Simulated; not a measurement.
**Nudged elastic band run: BrClH4Si**

input.yaml

```yaml
crystal:
  periodic: [false, false, false]
  atoms:
    - { symbol: Si, position_ang: [-0.812016, -0.581439, -0.15252] }
    - { symbol: Br, position_ang: [1.298751, -1.395225, -0.141148] }
    - { symbol: H, position_ang: [-1.717849, -1.745536, -0.422763] }
    - { symbol: H, position_ang: [-1.091992, 0.010056, 1.193866] }
    - { symbol: H, position_ang: [-0.914238, 0.438254, -1.243429] }
    - { symbol: H, position_ang: [1.806973, 1.017482, 0.291343] }
    - { symbol: Cl, position_ang: [1.430372, 2.256305, 0.474749] }
basis:
  gaussian: { orbitals: def2-SVP }
hamiltonian:
  xc: pbe
  dispersion: d4
neb:
  order_check: false
  images: 5
  f_tol: 0.03
  max_iterations: 60
  final_atoms:
    - { symbol: Si, position_ang: [-0.98793753, 0.22042424, -0.22773918] }
    - { symbol: Br, position_ang: [2.37977964, -1.45262309, 0.86411665] }
    - { symbol: H, position_ang: [-0.71711217, -0.96453955, -1.1015102] }
    - { symbol: H, position_ang: [-1.07521009, -0.17262037, 1.214087] }
    - { symbol: H, position_ang: [-2.23577886, 0.9279842, -0.66267945] }
    - { symbol: H, position_ang: [2.03657506, -0.13957471, 0.36146437] }
    - { symbol: Cl, position_ang: [0.59968495, 1.58084627, -0.44764119] }
  initial_path:
    images:
      - { positions_ang: [[-0.812016, -0.581439, -0.15252], [1.298751, -1.395225, -0.141148], [-1.717849, -1.745536, -0.422763], [-1.091992, 0.010056, 1.193866], [-0.914238, 0.438254, -1.243429], [1.806973, 1.017482, 0.291343], [1.430372, 2.256305, 0.474749]] }
      - { positions_ang: [[-0.80306402, -0.43650091, -0.13559403], [1.34420016, -1.41456692, 0.14702371], [-1.35184694, -1.52262412, -0.6829878], [-1.08347724, -0.06966276, 1.23569182], [-1.20411821, 0.56606651, -1.0313098], [1.8480496, 0.81511374, 0.27549665], [1.25025766, 2.06207146, 0.19177746]] }
      - { positions_ang: [[-0.79411204, -0.29156281, -0.11866806], [1.38964933, -1.43390884, 0.43519543], [-0.98584489, -1.29971225, -0.94321261], [-1.07496249, -0.14938152, 1.27751763], [-1.49399842, 0.69387902, -0.81919061], [1.8891262, 0.61274548, 0.2596503], [1.07014331, 1.86783792, -0.09119408]] }
      - { positions_ang: [[-0.78516007, -0.14662472, -0.10174209], [1.43509849, -1.45325075, 0.72336714], [-0.61984283, -1.07680037, -1.20343741], [-1.06644773, -0.22910028, 1.31934345], [-1.78387864, 0.82169153, -0.60707141], [1.93020281, 0.41037722, 0.24380394], [0.89002897, 1.67360438, -0.37416562]] }
      - { positions_ang: [[-0.85275256, -0.02427507, -0.14374112], [1.74999221, -1.45304153, 0.77028364], [-0.65226595, -1.0393801, -1.16946167], [-1.06936852, -0.21027364, 1.28425797], [-1.93451204, 0.85712242, -0.62560742], [1.96566023, 0.22705991, 0.28302408], [0.79324763, 1.64268501, -0.39865748]] }
      - { positions_ang: [[-0.92034504, 0.09807459, -0.18574015], [2.06488593, -1.45283231, 0.81720015], [-0.68468906, -1.00195983, -1.13548594], [-1.07228931, -0.191447, 1.24917248], [-2.08514545, 0.89255331, -0.64414343], [2.00111764, 0.0437426, 0.32224423], [0.69646629, 1.61176564, -0.42314933]] }
      - { positions_ang: [[-0.98793753, 0.22042424, -0.22773918], [2.37977964, -1.45262309, 0.86411665], [-0.71711217, -0.96453955, -1.1015102], [-1.07521009, -0.17262037, 1.214087], [-2.23577886, 0.9279842, -0.66267945], [2.03657506, -0.13957471, 0.36146437], [0.59968495, 1.58084627, -0.44764119]] }
```

Command:

```bash
$ dft run input.yaml --threads 2 --pin off --max-ram 3072MiB --backend cpu --events-out ev --progress --plain --runs-dir out
```

Output, in part (warnings, iteration lines, the closing report on the highest movable image, with atoms numbered from 0):

```
NEB end point (image 0): max|allowed force component| = 2.402e-2 eV/Å (the criterion of neb.relax_end_points is 1.000e-2)
NEB end point (image 6): max|allowed force component| = 3.472e-3 eV/Å (the criterion of neb.relax_end_points is 1.000e-2)
NEB iter   1: max|band force component| = 3.920e0 eV/Å  barrier→ = 2.0247 eV  barrier← = 2.0529 eV  Δτ_max = 0.2000 Å  (166 SCF iters)
NEB iter   2: max|band force component| = 1.426e0 eV/Å  barrier→ = 1.3224 eV  barrier← = 1.3506 eV  Δτ_max = 0.1956 Å  (143 SCF iters)
NEB iter   3: max|band force component| = 8.330e-1 eV/Å  barrier→ = 1.2909 eV  barrier← = 1.3191 eV  Δτ_max = 0.1989 Å  (141 SCF iters)
NEB iter   4: max|band force component| = 1.011e0 eV/Å  barrier→ = 1.2757 eV  barrier← = 1.3039 eV  Δτ_max = 0.1020 Å  (140 SCF iters)
NEB iter   5: max|band force component| = 8.938e-1 eV/Å  barrier→ = 1.0983 eV  barrier← = 1.1265 eV  Δτ_max = 0.1009 Å  (130 SCF iters)
NEB iter   6: max|band force component| = 5.902e-1 eV/Å  barrier→ = 1.0090 eV  barrier← = 1.0372 eV  CI = image 4  Δτ_max = 0.2000 Å  (130 SCF iters)
NEB iter   7: max|band force component| = 1.007e0 eV/Å  barrier→ = 1.2722 eV  barrier← = 1.3004 eV  CI = image 4  Δτ_max = 0.1003 Å  (134 SCF iters)
NEB iter   8: max|band force component| = 1.080e0 eV/Å  barrier→ = 1.2891 eV  barrier← = 1.3173 eV  CI = image 4  Δτ_max = 0.0895 Å  (131 SCF iters)
NEB iter   9: max|band force component| = 1.949e-1 eV/Å  barrier→ = 1.2076 eV  barrier← = 1.2358 eV  CI = image 4  Δτ_max = 0.0535 Å  (129 SCF iters)
NEB iter  10: max|band force component| = 1.313e-1 eV/Å  barrier→ = 1.2041 eV  barrier← = 1.2323 eV  CI = image 4  Δτ_max = 0.0963 Å  (133 SCF iters)
NEB iter  11: max|band force component| = 1.940e-1 eV/Å  barrier→ = 1.2029 eV  barrier← = 1.2311 eV  CI = image 4  Δτ_max = 0.0324 Å  (130 SCF iters)
NEB iter  12: max|band force component| = 5.195e-2 eV/Å  barrier→ = 1.2025 eV  barrier← = 1.2307 eV  CI = image 4  Δτ_max = 0.0143 Å  (135 SCF iters)
NEB iter  13: max|band force component| = 3.724e-2 eV/Å  barrier→ = 1.2023 eV  barrier← = 1.2305 eV  CI = image 4  Δτ_max = 0.0109 Å  (135 SCF iters)
NEB iter  14: max|band force component| = 2.517e-2 eV/Å  barrier→ = 1.2023 eV  barrier← = 1.2304 eV  CI = image 4  Δτ_max = 0.0023 Å  (110 SCF iters)
NEB iter  15: max|band force component| = 2.517e-2 eV/Å  barrier→ = 1.2022 eV  barrier← = 1.2304 eV  CI = image 4  Δτ_max = 0.0000 Å  (143 SCF iters)
Total energy: -90476.74913477 eV, -3324.9592033596 hartree
Atom 0 at    -0.706557    -0.153181    -0.127197 Å, force    -0.000119     0.006371    -0.003588 eV/Å
Atom 1 at     1.644296    -1.280710     0.342236 Å, force    -0.000554     0.017197     0.000020 eV/Å
Atom 2 at    -0.972450    -1.416798    -0.894074 Å, force    -0.002992    -0.005684    -0.000523 eV/Å
Atom 3 at    -1.129980    -0.207544     1.304020 Å, force    -0.001889     0.000265     0.001666 eV/Å
Atom 4 at    -1.511258     0.875181    -0.875594 Å, force     0.005357    -0.003606     0.001677 eV/Å
Atom 5 at     1.734029     0.466738     0.281630 Å, force     0.004501    -0.020191    -0.003304 eV/Å
Atom 6 at     0.941921     1.716211    -0.030922 Å, force    -0.004304     0.005647     0.004052 eV/Å
Dipole moment:    -0.182224     0.058291    -0.013388 e Å
```

The forces met the threshold. The band force fell under the threshold earlier too, but the program's further tests of the path sent the band on. A vibrational analysis at the climbing image gives one clearly imaginary mode, 410i cm⁻¹: a first-order saddle point. The orbitals stay closed-shell, which can raise the energy where a bond breaks towards radicals; this wasn't checked here.

Final band (atoms are numbered from 1 in the order of the input):

| image | path coordinate (Å) | energy (eV) | Si1–Br2 (Å) | H6–Cl7 (Å) | Si1–Cl7 (Å) |
| --- | --- | --- | --- | --- | --- |
| 0 | 0.00 | 0.00 | 2.26 | 1.31 | 3.67 |
| 1 | 0.54 | 0.01 | 2.26 | 1.31 | 3.66 |
| 2 | 1.08 | 0.23 | 2.30 | 1.32 | 3.29 |
| 3 | 1.62 | 0.77 | 2.40 | 1.36 | 2.89 |
| 4 | 2.16 | 1.20 | 2.65 | 1.51 | 2.49 |
| 5 | 3.02 | 0.30 | 3.24 | 1.99 | 2.16 |
| 6 | 3.88 | -0.03 | 3.92 | 2.38 | 2.10 |

The run took 64 s on 2 threads of Intel(R) Xeon(R) Platinum 8488C (Sapphire Rapids), with other jobs on the host, peak memory 0.14 GiB.
